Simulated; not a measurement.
Molecule: SrO (charge 0, singlet). 
Coordinates optimised at B3LYP-D3(BJ)/def2-TZVP:
```
Sr
O 1 1.9370
```

Quantity: vertical triplet-singlet gap (E(triplet) - E(singlet); each state is the SCF solution reached for its spin; for the singlet T1 is 0.033), in kJ/mol. Cores are frozen in MP2, double hybrids, RPA and coupled cluster. Open shells: UHF or UKS. Spin-orbit coupling is left out. Frozen are the shells of the preceding noble gas and the d and f shells that filled before the atom's block. The outer core of K, Ca and their heavier congeners is not correlated, a term that matters for these elements. Elements after Kr use the def2 effective core potentials (scalar-relativistic). 

```csv
level,program,vertical triplet-singlet gap (kJ/mol)
HF/def2-TZVPPD,unnamed code,[?]
HF/def2-QZVPPD,unnamed code,-89.8
PBE/def2-TZVPD,unnamed code,155.8
PBE0/def2-TZVPD,unnamed code,[?]
B2PLYP/def2-TZVPD,unnamed code,139.3
CCSD/def2-TZVPPD,unnamed code,91.8
```

Task: What belongs in the gaps?

Result: 
- HF/def2-TZVPPD, vertical triplet-singlet gap (kJ/mol): -90.1
- PBE0/def2-TZVPD, vertical triplet-singlet gap (kJ/mol): 108.9
